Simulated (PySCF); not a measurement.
## From orbital energies to the Hartree-Fock energy

System: BeO (SMILES [Be]=[O]), singlet, geometry from GFN2-xTB (such geometries of metal compounds can be far from the true shape). Level: HF/aug-cc-pVDZ (PySCF). Sums are taken with unrounded values, so a last digit can differ.

Occupied orbital energies (Eh, each doubly occupied): -20.46520, -4.72458, -1.16502, -0.46870, -0.39562, -0.39562. One-electron energy -149.77169 Eh, nuclear repulsion 13.08048 Eh.

Problem. Work out the total energy, and say why twice the sum of orbital energies isn't the electronic energy.

Solution. Twice the sum of the occupied levels is -55.22948 Eh. It holds the one-electron energy once and the electron-electron energy twice, since each pair is counted from both sides: 2Σε = E1 + 2 E2. So E2 = (-55.22948 - (-149.77169))/2 = 47.27111 Eh, and E = E1 + E2 + E_nuc = -89.42011 Eh. PySCF's converged energy is -89.42009 Eh.
